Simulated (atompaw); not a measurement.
**Logarithmic derivatives: Bi (Z = 83), PAW (atompaw)**

Bi (Z = 83), PAW, made with atompaw 4.2.0.5 (PBE, scalar-relativistic). Core [Xe], reference 4f14 5d10 6s1.5 6p3.5. Waves: 6s (bound): rc 2.35 bohr; 6s channel at 0.15 Ry: rc 2.35 bohr; 6p (bound): rc 2.35 bohr; 6p channel at -0.05 Ry: rc 2.35 bohr; 5d (bound): rc 2.35 bohr; 5d channel at -1.1 Ry: rc 2.00 bohr; 4f (bound): rc 0.40 bohr; 4f channel at -9.6 Ry: rc 0.40 bohr. Local part: bessel scheme, radius 1.70 bohr. Core correction: smooth core density matched at 1.75 bohr. Augmentation charge: sinc compensation charge, radius 1.16 bohr; PAW radius 2.35 bohr; waves and projectors: custom polynom gramschmidtortho.

The phase is arctan(r·u′/u) with u = r·R(r), unwrapped; energies in Ry, scanned from -13 to 5 Ry. A pole is an energy at which the radial function vanishes at the test radius. The pseudo phase is shifted by a multiple of π to meet the all-electron one at the reference energy, and phase errors are pseudo minus all-electron; the curves can meet again beyond the range given. Levels narrower than the energy grid can be missing from the lists of poles.

Question: For each channel, where are the poles, and over which energies does the pseudopotential scatter like the atom?

Answer:

| channel | radius (bohr) | reference energy (Ry) | poles, all-electron | poles, pseudo | unbroken range about the reference energy with phases within 0.05 rad | phase error 1 Ry above the reference energy (rad) |
| --- | --- | --- | --- | --- | --- | --- |
| s | 2.35 | -1.10 | -11.66, 0.79 | 0.79, 1.26 | -11.6 to 1.2 | +0.000 |
| p | 2.35 | -0.36 | -7.08, 2.92 | 3.00 | above -7.0 | +0.001 |
| d | 2.35 | -2.05 | -1.83 | -1.83 | below 2.0 | +0.000 |
| f | 2.35 | -11.28 | -11.30, 3.21 | -11.30, 3.55 | below 1.1 | +0.000 |

A Bessel basis up to 400 Ry misses an occupied level by 2.80 Ry, so cutoffs and ghosts were not judged.

Phases in the f channel:

```tsv
E (Ry)	all-electron	pseudo
-13.00	1.456	1.456
-12.04	1.452	1.452
-11.08	-1.694	-1.694
-10.12	-1.699	-1.699
-9.16	-1.705	-1.705
-8.20	-1.712	-1.712
-7.24	-1.720	-1.720
-6.28	-1.730	-1.730
-5.32	-1.742	-1.742
-4.36	-1.757	-1.757
-3.40	-1.777	-1.777
-2.44	-1.805	-1.805
-1.48	-1.847	-1.848
-0.52	-1.925	-1.926
0.44	-2.126	-2.121
1.40	-3.253	-3.131
2.36	-4.492	-4.426
3.32	-4.731	-4.679
4.28	-4.869	-4.796
```

Timing: the atompaw run behind this took 10 s of wall time on one thread (processor not recorded).
